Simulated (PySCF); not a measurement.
**Electric field gradients and quadrupole coupling constants**

Species: [W(PH2)(CO)5]-, C₅H₂O₅PW (charge -1 and singlet state).
Cartesian coordinates in Å at the PBE0-D3(BJ)/def2-SVP level; atoms count from 1:
```
atom  x, y, z in Å
W1     0.0015   -0.1514   -0.3435
P2    -0.0119   -0.1245    2.3347
H3     1.0310    0.8356    2.5689
H4    -1.0279    0.8666    2.5587
C5     0.0093   -0.1288   -2.3372
O6     0.0115   -0.0977   -3.4996
C7     2.0472   -0.1641   -0.2116
O8     3.1955   -0.1681   -0.1012
C9    -2.0444   -0.1434   -0.2305
O10   -3.1938   -0.1379   -0.1323
C11    0.0063    1.8897   -0.1419
O12    0.0038    3.0305    0.0238
C13   -0.0164   -2.1996   -0.2576
O14   -0.0313   -3.3507   -0.1875
```

Field gradients from the PBE0/pcSseg-1 (def2-TZVP on W) density (PySCF, non-relativistic but for the core potentials past Kr), principal values in atomic units, ordered |Vxx| ≤ |Vyy| ≤ |Vzz|:

```csv
atom,Vxx,Vyy,Vzz
O6,0.0155,0.0398,-0.0554
O8,-0.0277,-0.1143,0.1420
O10,-0.0290,-0.1130,0.1420
O12,-0.0229,-0.1210,0.1439
O14,-0.0414,-0.1167,0.1581
```

Find the asymmetry η = (Vxx − Vyy)/Vzz and the couplings χ = eQV/h (234.96 MHz × Q in barn × V in au), with Q(17O) = −0.0256 b.

| atom | environment | nucleus | η | χzz (MHz) | χxx (MHz) | χyy (MHz) |
| --- | --- | --- | --- | --- | --- | --- |
| O6 | oxygen bonded to C | 17O | 0.44 | 0.333 | -0.093 | -0.240 |
| O8 | oxygen bonded to C | 17O | 0.61 | -0.854 | 0.167 | 0.688 |
| O10 | oxygen bonded to C | 17O | 0.59 | -0.854 | 0.174 | 0.680 |
| O12 | oxygen bonded to C | 17O | 0.68 | -0.865 | 0.138 | 0.728 |
| O14 | oxygen bonded to C | 17O | 0.48 | -0.951 | 0.249 | 0.702 |

What is Vzz at O8 in SI units (1 au = 9.71736 × 10²¹ V/m²)?

0.1420 au = 1.380 × 10²¹ V/m².

What couplings would deuterons (Q(2H) = 0.00286 b) have in place of the hydrogens, at this geometry?

```csv
atom,bonded to,bond length (Å),Vzz (au),η,χzz (kHz)
H3,P2,1.437,0.1746,0.10,117
H4,P2,1.437,0.1744,0.10,117
```

Geometry: PBE0-D3(BJ)/def2-SVP; no solvent, vibrations or thermal averaging. Atoms past krypton carry effective core potentials; spin–orbit coupling is left out. The pcSseg-1 basis has no diffuse functions, a weakness for an anion. With a basis this small, the couplings can be 20 % off.

The run behind these numbers computed NMR shieldings as well. Time: 47 s (with the writing of density and orbital grids); peak memory 1.4 GiB. Hardware: one thread, AMD EPYC 9R45 (x86_64), no GPU, shared host with 96 logical CPUs at a one-minute load of 50.
